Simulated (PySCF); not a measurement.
Predicted microwave data (PySCF 2.14.0, PBE0-D3(BJ)/def2-SVP geometry optimisation, gas phase) for one isomer of C5H9FSe:

```
Rotational constants : A = 2575, B = 1495, C = 1192 MHz
Dipole components    : |μa| = 0.10 D, |μb| = 1.20 D, |μc| = 1.75 D
Inertial defect      : -110.48 u·Å²
κ                    : -0.56
```

Task: Which structure is it? (One computed conformer of each.)
A. `[CH2:1]=[CH:2][C@@H:3]([CH2:4][F:5])[Se:6][CH3:7]` with C1–C2–C3–C4 133°, C2–C3–C4–F5 -60°, C2–C3–Se6–C7 67°
B. `[CH3:1][CH2:2][C@@:3]1([F:4])[CH2:5][CH2:6][Se:7]1` with C1–C2–C3–F4 60°, C2–C3–C5–C6 130°, C3–C5–C6–Se7 -10°, C5–C6–Se7–C3 8°, C2–C3–Se7–C6 -130°
C. `[CH2:1]=[CH:2][Se:3][CH2:4][C@@H:5]([CH3:6])[F:7]` with C1–C2–Se3–C4 153°, C2–Se3–C4–C5 137°, Se3–C4–C5–C6 64°

Result: B. It is CC[C@@]1(F)CC[Se]1, an asymmetric top, point group C1. The candidates at the same level (rigid rotor, commonest isotopes):

```json
{"SMILES": "C=C[Se]C[C@@H](C)F", "A (MHz)": "4725", "B (MHz)": "831.9", "C (MHz)": "728.3", "μa (D)": "0.69", "μb (D)": "0.09", "μc (D)": "0.15", "Δ (u·Å²)": "-20.54", "point group": "C1", "rotor": "near-prolate asymmetric top"}
{"SMILES": "CC[C@@]1(F)CC[Se]1", "A (MHz)": "2575", "B (MHz)": "1495", "C (MHz)": "1192", "μa (D)": "0.10", "μb (D)": "1.20", "μc (D)": "1.75", "Δ (u·Å²)": "-110.48", "point group": "C1", "rotor": "asymmetric top"}
{"SMILES": "C=C[C@@H](CF)[Se]C", "A (MHz)": "2410", "B (MHz)": "1180", "C (MHz)": "852.5", "μa (D)": "1.32", "μb (D)": "0.91", "μc (D)": "0.33", "Δ (u·Å²)": "-45.25", "point group": "C1", "rotor": "asymmetric top"}
```

`C=C[Se]C[C@@H](C)F` has A 84 % too high; `C=C[C@@H](CF)[Se]C` has C 29 % too low. No structure here is proved a minimum.

Time and hardware: 3 timed runs behind this (PBE0-D3(BJ)/def2-SVP geometry optimisation; inputs of 16 atoms) needed 95 s to 5.9 min of wall time each, on one thread (processor not recorded).
